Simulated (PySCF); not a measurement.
## What settings do to a single point of [La(C4H4)2]−

The sound run of [La(C4H4)2]− (singlet) uses PySCF 2.14.0, RKS TPSS, La lcecp-1-SVP with ECP46, C def2-SVP, H def2-SVP; non-relativistic Hamiltonian with scalar-relativistic core potentials where named; density fitting; no spin-orbit coupling, grid (50, 194), threshold 1e-8 Eh and 55 cycles, at the relaxed geometry:

```xyz
17

La    0.0000    0.0000    0.0000
C     1.0003    0.2683    2.5343
C    -0.2683    1.0003    2.5343
C    -1.0003   -0.2683    2.5343
C     0.2683   -1.0003    2.5343
H     2.0427    0.5481    2.7285
H    -0.5481    2.0427    2.7285
H    -2.0427   -0.5481    2.7285
H     0.5481   -2.0427    2.7285
C     1.0003   -0.2683   -2.5343
C    -0.2683   -1.0003   -2.5343
C    -1.0003    0.2683   -2.5343
C     0.2683    1.0003   -2.5343
H     2.0427   -0.5481   -2.7285
H    -0.5481   -2.0427   -2.7285
H    -2.0427    0.5481   -2.7285
H     0.5481    2.0427   -2.7285
```

There La1 has a Mulliken charge of 0.60 e and the dipole about the centre of mass is 0.00 D. Each run below changes one thing and starts from free metal ions and neutral atoms unless it says otherwise; with 55 cycles, smearing, a level shift and second-order steps follow where DIIS fails, and their cycles count. Energy shifts count from the sound run. On f atoms grids over 110 angular points are at least (60, 302).

| change | outcome | cycles | energy shift (eV) | largest force component (eV/Å) | charge on La1 (e) | dipole about the centre of mass (D) |
| --- | --- | --- | --- | --- | --- | --- |
| all coordinates × 0.94 | converged | 8 | 2.43 | 2.99 | 0.56 | 0.00 |
| start from the bare core Hamiltonian, limit 58 cycles | converged | 14 | 0.0000 | 0.00 | 0.60 | 0.00 |
| grid (99, 590) | converged | 9 | -0.0045 | 0.01 | 0.60 | 0.00 |
| threshold 1e-06 | converged | 7 | 0.0000 | 0.00 | 0.60 | 0.00 |

(1) How does the run with this change end: charge changed by +1, spin kept, limit 66 cycles?

Forces carry noise of the integration grid, about 0.01 to 0.03 eV/Å.

No frequency check is given that shows the relaxed geometry to be a minimum.

Answers

(1) outcome refused.

Time and hardware: 6 of the runs behind this (PySCF; inputs of 17 atoms) took 8.8 to 54 s of wall time each (median 11 s), on 4 threads of AMD EPYC 9R45 (Zen 5). The hosts were shared with other jobs.
